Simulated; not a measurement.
Program: an electronic-structure code. Geometries: PBE0-D4/def2-TZVP. ΔE: electronic, gas phase. CBS: MP2 limit from def2 TZ/QZ plus the TZ coupled-cluster correction, frozen cores. DFT in def2-TZVPP. B3LYP here is the variant with VWN-RPA as its local correlation; programs differ in this. Each species was taken in one conformer, which may not be the lowest.

`[SiH3]C[SiH2]P` + `C#CSC` → `CSP` + `C#C[SiH2]C[SiH3]`  (formal exchange of groups at a P–Si bond)

`[SiH3]C[SiH2]P`:

Cartesian coordinates in Å:
```
Si -1.393 1.657 -0.057
C 0.027 0.543 0.452
Si 0.198 -1.002 -0.591
P 1.895 -2.372 -0.017
H -1.214 2.103 -1.464
H -1.465 2.861 0.815
H -2.682 0.923 0.045
H -0.109 0.249 1.498
H 0.961 1.111 0.397
H 0.410 -0.625 -2.016
H -1.053 -1.806 -0.508
H 1.584 -2.328 1.370
H 2.840 -1.314 0.076
```

`C#CSC`:

```xyz
8

C    -0.292    1.978   -1.084
C     0.296    0.965   -0.798
S     1.166   -0.422   -0.448
C     0.061   -1.218    0.740
H    -0.811    2.872   -1.335
H    -0.075   -0.587    1.617
H    -0.898   -1.442    0.277
H     0.553   -2.147    1.030
```

`CSP`:

Cartesian coordinates in Å:
```
C 0.080 -1.122 -0.805
S -0.623 0.535 -0.615
P 0.212 1.057 1.246
H -0.252 -1.786 -0.007
H 1.168 -1.089 -0.836
H -0.292 -1.500 -1.758
H 0.673 2.356 0.906
H -0.966 1.549 1.869
```

`C#C[SiH2]C[SiH3]`:

```xyz
13

C     1.017   -1.669    2.939
C     0.716   -1.413    1.799
Si    0.254   -0.994    0.081
C    -0.200    0.811   -0.053
Si   -0.700    1.362   -1.771
H     1.284   -1.900    3.945
H     1.408   -1.306   -0.800
H    -0.896   -1.849   -0.312
H    -1.023    1.015    0.640
H     0.655    1.410    0.279
H    -1.045    2.809   -1.784
H     0.414    1.134   -2.730
H    -1.884    0.590   -2.235
```

CCSD(T)/CBS gives -55.1 kJ/mol.

Question: Another level gave -48.8 kJ/mol. Which?
A. HF/def2-TZVPP
B. r2SCAN-D4/def2-TZVPP
C. ωB97M-V/def2-TZVPP
D. B3LYP-D4/def2-TZVPP

Answer: D. B3LYP-D4 -48.8, HF/def2-TZVPP -66.7, r2SCAN-D4 -44.3, ωB97M-V -53.4 kJ/mol.

Largest T1 diagnostic among the species: 0.012.

From PBE to PBE0 (25 % exact exchange), in def2-TZVPP and without D4, ΔE moves by −4.6 kJ/mol. In def2-TZVPP, CCSD(T) changes the Hartree–Fock value by +15.3 kJ/mol (the triples alone add +2.6 kJ/mol) and MP2 changes it by +14.8 kJ/mol.

CCSD(T)/CBS has its own doubt, a few kJ/mol and more with outer-core shells, so smaller differences from it don't rank the levels.

Wall times of runs on species here (8 to 13 atoms): PBE0-D4/def2-TZVPP single point (4 runs), 2.4 to 4.7 s each; r2SCAN-D4/def2-TZVPP single point (4 runs), 4.3 to 6 s each; B97M-V/def2-TZVPP single point (3 runs), 9 to 11 s each; wB97M-V/def2-TZVPP single point (4 runs), 10 to 16 s each; PBE0-D4/def2-TZVP vibrational analysis (3 runs), 78 s to 2.8 min each; CCSD(T)/def2-TZVPP single point (4 runs), 36 s to 3.5 min each. They ran on 2 to 4 threads of Arm Neoverse V1 or Arm Neoverse V2. The hosts were shared, and the program was a development build.
